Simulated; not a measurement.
Reactions of C₂H₄BP (`C#CBP`).

Gas-phase electronic energies from the program, PBE0-D4/def2-TZVP geometries. CBS: MP2 limit from def2 TZ/QZ plus the TZ coupled-cluster correction, frozen cores. This one scheme is used for every species. DFT in def2-TZVPP. def2 core potentials past Kr. For Ga, Se, Te outer-core shells are correlated without core-valence functions, which leaves a few kJ/mol of doubt a bond. Scalar relativity is left out up to krypton. Each species was taken in one conformer, which may not be the lowest. Close contacts that the SMILES don't draw, and that count in the energies: Se···B 2.28 Å in `C#CB[SiH2][SeH]`.

```tsv
reaction	B2PLYP (kJ/mol)	revPBE-D4 (kJ/mol)	CCSD(T)/def2-SVP (kJ/mol)	HF/CBS(def2) (kJ/mol)	CCSD(T)/CBS(def2) (kJ/mol)
`C#CBP` + `[SiH3][SeH]` → `C#CB[SiH2][SeH]` + PH₃	43	18	34	88	35
`C#CBP` + PH₃ → `PP` + `BC#C`	31	31	45	23	30
`C#CBP` + `NCS` → `NCSP` + `BC#C`	4	1	20	1	4
`C#CBP` + `[SiH3][GaH2]` → `P[SiH2][GaH2]` + `BC#C`	11	10	18	5	7
`C#CBP` + H₂Te → `P[TeH]` + `BC#C`	-1	4	16	-11	-3
`C#CBP` + `SC=[Se]` → `PSC=[Se]` + `BC#C`	25	26	47	19	24
```

Largest T1 diagnostic: 0.017, for `C#CBP`.

Wall times of runs on species here (3 to 10 atoms): CCSD(T)/def2-SVP single point (14 runs), 0.2 to 8.5 s each; PBE0-D4/def2-TZVP vibrational analysis (13 runs), 1.5 s to 3.3 min each. They ran on 2 to 4 threads of Arm Neoverse V1 or Arm Neoverse V2 (where recorded). Some hosts were shared, so the times are rough. The program was a development build.
